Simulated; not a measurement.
Results of a calculation; reference values are marked as such.
Kinetic energies: the exact non-interacting value of the Kohn-Sham orbitals and orbital-free approximations, as 100 (|E| - |E exact|)/|E exact|, negative where the magnitude is too small. Species: H 1s1; Rg [Rn] 5f14 6d10 7s1. Level of theory: non-relativistic Kohn-Sham, exchange-only LDA, spin-polarised, spherical densities, point nucleus (a radial shooting solver on a logarithmic mesh with Libxc functionals). Every spin shell is full or empty, so the densities are truly spherical. Functionals are evaluated on that one density, not self-consistently.

| functional | H | Rg |
|---|---|---|
| exact (hartree) | 0.457079 | 40057.0 |
| Thomas-Fermi | -9.18 | -4.14 |
| TF + vW | +90.82 | +27.53 |
| TF + vW/9 | +1.93 | -0.62 |
| TF + vW/5 | +10.82 | +2.19 |
| LC94 | +1.50 | +0.04 |
| APBEK | +1.38 | +0.05 |
| revAPBEK | +2.27 | +0.17 |
| Thakkar | +1.74 | -0.86 |
| Pearson | -3.04 | -0.74 |
| LKT | +61.45 | +14.07 |
| PG1 | +53.99 | +10.93 |
| DePristo-Kress | +1.91 | -0.20 |
| Ernzerhof | +5.58 | -0.45 |

Run times: of two timed runs behind this, the shorter took 0.04 s of wall time and the longer 0.27 s, on one thread (processor not recorded).
